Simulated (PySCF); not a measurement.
Someone meant to run HF/6-31G** in PySCF on C2H3O2 (SMILES CO[C]=O), doublet, at a GFN2-xTB geometry.

Input for PySCF:
```python
from pyscf import gto, scf

mol = gto.Mole()
mol.atom = '''
    C    -0.93387820   -0.06541199    0.01318371
    O    -0.95258739   -1.26170140    0.00490787
    O    -0.02803634    0.83430160    0.00637219
    C     1.38446796    0.45047108   -0.01701847
    H     1.94352282    1.38117052   -0.01853930
    H     1.61200272   -0.14253780    0.86761719
    H     1.58592576   -0.12978890   -0.91630983
'''
mol.basis = '6-31g**'
mol.verbose = 4
mol.build()

mf = scf.UHF(mol)
mf.kernel()
mf.analyze()
```

Output, abridged:

```
Traceback (most recent call last):
  File "input.py", line 15, in <module>
  File "site-packages/pyscf/gto/mole.py", line 2604, in build
  File "site-packages/pyscf/gto/mole.py", line 2392, in nelec
RuntimeError: Electron number 31 and spin 0 are not consistent
Note mol.spin = 2S = Nalpha - Nbeta, not 2S+1
```

### Question
What went wrong, and how is it mended?

### Answer
spin was left out for an open shell. The program stops before any SCF cycle: `RuntimeError: Electron number 31 and spin 0 are not consistent`. Mend: spin=1.
```diff
 mol.basis = '6-31g**'
+mol.spin = 1
 mol.build()
```
The mended run converges to -227.15618 Eh.
